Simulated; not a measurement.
Results of a calculation; reference values are marked as such.
Species: the ytterbium ion Yb4+. Configuration: [Xe] 4f12 (the NIST ground configuration). Code: a radial shooting solver on a logarithmic mesh with Libxc functionals. Model: scalar-relativistic Kohn-Sham, r2SCAN, spin-polarised, spherical densities, finite nucleus; open shells are filled with parallel spins first (spin-orbit coupling, left out, can overturn this in heavy ions); meta-GGA in the generalised Kohn-Sham scheme; Fermi nuclear charge, rms radius 5.3108 fm.

Normalised radial functions P(r) = r R(r), r in bohr:

r,4d down,5s down
0.001109,0.0000,0.0591
0.001694,0.0001,0.0812
0.002609,0.0002,0.1092
0.004019,0.0006,0.1404
0.006191,0.0020,0.1675
0.009461,0.0061,0.1742
0.01457,0.0188,0.1339
0.02245,0.0552,0.0185
0.0343,0.1462,-0.1558
0.05283,0.3440,-0.2758
0.08138,0.6526,-0.1240
0.1254,0.8594,0.2805
0.1915,0.4833,0.3264
0.295,-0.6353,-0.3295
0.4545,-1.4748,-0.4879
0.6945,-1.1333,0.4989
1.07,-0.3832,1.0988
1.648,-0.0518,0.6219
2.538,-0.0019,0.1178
3.878,0.0000,0.0056
5.974,0.0000,0.0000

4d down: eigenvalue -236.05 eV, 1 radial node at r = 0.236 bohr, <r> = 0.557 bohr, 90 % of the charge inside 0.836 bohr. 5s down: eigenvalue -104.63 eV, 4 radial nodes at r = 0.0236, 0.0939, 0.244, 0.576 bohr, <r> = 1.17 bohr, 90 % of the charge inside 1.68 bohr.

The calculation behind this took 0.32 s on one thread (processor not recorded).
